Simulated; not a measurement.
The same path of C₂H₆AlBO (11 atoms, charge 0, multiplicity 1) was run twice with different band settings. Lost on the way: Al3–H8. Made: C2–H8.

Theory: UKS BHLYP-D4/6-31G.

Relaxed end points:

```xyz
11
Properties=species:S:1:pos:R:3
C -1.067 0.620 0.816
C -0.030 -0.012 0.228
Al 1.192 -1.029 1.361
B 0.131 0.106 -1.308
O -0.794 0.835 -2.019
H -1.251 0.589 1.882
H -1.777 1.198 0.239
H 2.447 -1.814 0.765
H 0.893 -1.054 2.932
H 1.025 -0.410 -1.905
H -0.703 0.914 -2.970
```

```xyz
11
Properties=species:S:1:pos:R:3
C -0.930 -0.268 0.972
C -0.137 -0.898 0.067
Al 1.819 0.483 1.069
B 0.216 -0.270 -1.296
O -0.051 1.078 -1.440
H -1.240 -0.729 1.894
H -1.326 0.712 0.772
H 0.172 -1.914 0.267
H 0.727 1.125 2.183
H 0.676 -0.891 -2.195
H 0.140 1.514 -2.272
```

Common settings: movable images 5; climbing image yes; spring 5.0 eV/Å²; optimiser quadratic models (default); force threshold 0.05 eV/Å; end points relaxed.

| run | start path | iteration limit |
| --- | --- | --- |
| 1 | through a guess of the saddle point | 43 |
| 2 | straight line | 40 |

(1) What does each run give, and how far can it be trusted?

Answers

(1) Run 1: converged after 29 iterations, highest image 3.007 eV above the first end. Neighbouring images differ by up to 2.5 eV, so the band resolves the path poorly. A vibrational analysis at the climbing image gives one clearly imaginary mode, 1589i cm⁻¹: a first-order saddle point.
Run 2: converged after 35 iterations, highest image 3.008 eV above the first end. Neighbouring images differ by up to 2.5 eV, so the band resolves the path poorly. Another band between the same ends (5 images) ends at a top of the same energy, where a vibrational analysis finds 1 clearly imaginary mode.
Limits of this set-up: no polarisation functions.

Wall time of the runs: BHLYP-D4/6-31G relaxation (2 runs, 11 atoms), 94 s to 2.2 min each; BHLYP-D4/6-31G vibrational analysis, 3.1 min; BHLYP-D4/6-31G path search (2 runs, 11 atoms), 11 to 14 min each. They ran on one thread of Arm Neoverse V2. Launch command: `dft run input.yaml --threads 1 --pin off --max-ram 2048MiB --backend cpu --events-out ev --progress --plain --runs-dir out`. Each time covers all that its run computed. The hosts were shared, and the program was a development build.
